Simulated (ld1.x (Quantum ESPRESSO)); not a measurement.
Zn: PAW pseudisation with PBE, fully relativistic reference atom.

Input for ld1.x (Quantum ESPRESSO) 7.5:

```
&input
   title='Zn', zed=30., rel=2, dft='PBE', iswitch=3,
   config='[Ar] 3d10 4s2 4p0', rel_dist='average',
   nld=5, rlderiv=1.05, eminld=-11.0, emaxld=5.0, deld=0.04
 /
 &inputp
   pseudotype=3, lpaw=.true., tm=.true., lloc=-2, rcloc=0.55,
   nlcc=.true., new_core_ps=.true., rcore=0.35,
   which_augfun='PSQ', rmatch_augfun_nc=.true.,
   file_pseudopw='Zn.UPF', file_wfcaegen='ae.wfc', file_wfcncgen='nc.wfc', file_beta='beta', file_chi='chi', file_wfcusgen='us.wfc'
 /
6
3S  1  0   2.00   0.00  0.90  0.95  0.0
4S  2  0   2.00   0.00  0.90  0.95  0.0
3P  2  1   6.00   0.00  0.30  0.35  0.0
4P  3  1   0.00   0.00  0.30  0.35  0.0
3D  3  2  10.00   0.00  0.65  0.80  0.0
3D  3  2   0.00  -0.25  0.65  0.80  0.0
 &test
   configts(1)='3s2 3p6 3d10 4s2 4p0'
 /
```

Command:

```bash
ld1.x < Zn.in > Zn.out
```

The program printed (shortened: banner, matrices, multipoles, cross overlaps and the repeated all-electron block are left out):

```
[... start of the log left out ...]
     Fully relativistic calculation: |psi|^2

     Wfc 3S LC norm =  0.99950169 SC norm =  0.00049189 missing  0.00000642
     Speed at rcutus      1.209 a.u.,  v/c =  0.008821,  (v/c)^2 = -0.00007780

     Wfc 4S LC norm =  0.99996240 SC norm =  0.00003295 missing  0.00000465
     Speed at rcutus      0.312 a.u.,  v/c =  0.002276,  (v/c)^2 =  0.00000518

     Wfc 3P LC norm =  0.99955085 SC norm =  0.00044722 missing  0.00000192
     Speed at rcutus      5.258 a.u.,  v/c =  0.038372,  (v/c)^2 =  0.00147239

     Wfc 3P LC norm =  0.99956158 SC norm =  0.00042626 missing  0.00001217
     Speed at rcutus      5.019 a.u.,  v/c =  0.036628,  (v/c)^2 =  0.00134163

     Wfc 4P LC norm =  0.99998584 SC norm =  0.00001017 missing  0.00000399
     Speed at rcutus      0.816 a.u.,  v/c =  0.005952,  (v/c)^2 =  0.00003543

     Wfc 4P LC norm =  0.99998642 SC norm =  0.00000905 missing  0.00000453
     Speed at rcutus      0.773 a.u.,  v/c =  0.005640,  (v/c)^2 =  0.00003181

     Wfc 3D LC norm =  0.99970446 SC norm =  0.00029509 missing  0.00000045
     Speed at rcutus      3.047 a.u.,  v/c =  0.022236,  (v/c)^2 =  0.00049444

     Wfc 3D LC norm =  0.99970802 SC norm =  0.00026662 missing  0.00002536
     Speed at rcutus      3.047 a.u.,  v/c =  0.022237,  (v/c)^2 =  0.00049450
      Wfc-us  3S rcutus= 0.950  Estimated cut-off energy=    57.41 Ry
      Wfc-us  4S rcutus= 0.950  Estimated cut-off energy=   106.88 Ry
      Wfc-us  3P rcutus= 0.350  Estimated cut-off energy=  1327.93 Ry
      l=   1 integral=    0.000002070 r(ikk)     0.583507846

 %%%%%%%%%%%%%%%%%%%%%%%%%%%%%%%%%%%%%%%%%%%%%%%%%%%%%%%%%%%%%%%%%%%%%%%%%%%%%%
     Error in routine compute_chi (1):
     chi too large beyond r_c
 %%%%%%%%%%%%%%%%%%%%%%%%%%%%%%%%%%%%%%%%%%%%%%%%%%%%%%%%%%%%%%%%%%%%%%%%%%%%%%

     stopping ...
```

The run stopped because the function χ = (ε − T − V_loc)φ does not vanish beyond the cutoff radius.

The run took about 0.09 s on one core of a shared server CPU.
